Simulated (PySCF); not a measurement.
# Po⁺: excitation energy

Po⁺ [Xe] 4f14 5d10 6s2 6p3 (4S) → Po⁺ [Xe] 4f14 5d10 6s1 6p3 6d1 (6D), as a difference of total energies. Computed with PySCF 2.14 in aug-cc-pVTZ-DK3, with scalar relativity by spin-free X2C-1e. Correlated levels: valence: [Xe] 4f14 5d10 frozen. The calculations carry no spin-orbit coupling.

| method | excitation energy (cm⁻¹) |
| --- | --- |
| UHF | 145040 |
| LDA | 167390 |
| PBE | 163470 |
| PBE0 | 161090 |
| r2SCAN | 161400 |
| TPSS | 162490 |
| B3LYP | 165130 |
| MP2 (valence) | 151960 |
| SCS-MP2 (valence) | 154390 |

Spin-orbit coupling is strong in these open shells (close to jj coupling). The scalar numbers leave it out and a first-order estimate fails, so it can dominate the gap to the real levels.

The upper state lies above the first ionisation limit.

The promoted electron is Rydberg-like, and one or two diffuse shells describe it only roughly, which tends to raise the upper state.
